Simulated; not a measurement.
**Ligand exchange: C2H3F + SiH3(GeH3) → C2H6Si + GeH3F**

Species: C2H3F `C=CF`, singlet; SiH3(GeH3), singlet; C2H6Si (vinylsilane) `C=C[SiH3]`, singlet; GeH3F `[F][GeH3]`, singlet. The partners trade F for SiH3: C–F and Ge–SiH3 bonds give way to C–SiH3 and Ge–F.

Shapes, held fixed at every level: PBE0-D4/def2-TZVP. Programs: an electronic-structure code. The zero-point and thermal change to 298 K, harmonic and unscaled (PBE0-D4/def2-TZVP), is +0.6 kJ/mol.

```csv
level,kind,ΔH(298 K) (kJ/mol),less CCSD(T)/def2-TZVPP,core time (sum over the molecules)
HF/def2-TZVPP,Hartree–Fock,-118.7,-13.9,–
SPW92/def2-TZVPP,LDA,-68.5,+36.3,5.5 s
B3LYP-D4/def2-TZVPP,global hybrid,-98.3,+6.5,15 s
BHLYP-D4/def2-TZVPP,global hybrid,-105.7,-0.9,11 s
r2SCAN0-D4/def2-TZVPP,global hybrid,-95.2,+9.6,19 s
wB97M-V/def2-TZVPP,range-separated hybrid,-101.3,+3.5,44 s
wB97X-V/def2-TZVPP,range-separated hybrid,-99.7,+5.1,34 s
CCSD(T)/def2-TZVPP,coupled cluster or CI,-104.8,0.0,1.8 min
```

The highest level, CCSD(T)/def2-TZVPP, gives ΔH(298 K) = -104.8 kJ/mol; the levels span -118.7 to -68.5. The column of differences is taken from that level and isn't an error. No measured value is set beside it here. Relativity is left out for Ge unless named. Correlated rows may include outer-core shells of Ge, which these sets cover unevenly. Core time is wall time times threads, on shared x86 and Arm servers, and rough.

Cost: 32 timed runs behind this (inputs of 5 to 9 atoms) took 0.45 to 65 s of wall time each (median 3 s), on 2 threads (processor not recorded). Among them: BHLYP-D4/def2-TZVPP single point (4 runs), 0.95 to 1.7 s each; PBE0-D4/def2-TZVP vibrational analysis (4 runs), 26 to 65 s each. The times give a sense of scale, and aren't a controlled comparison. The program was a development build.
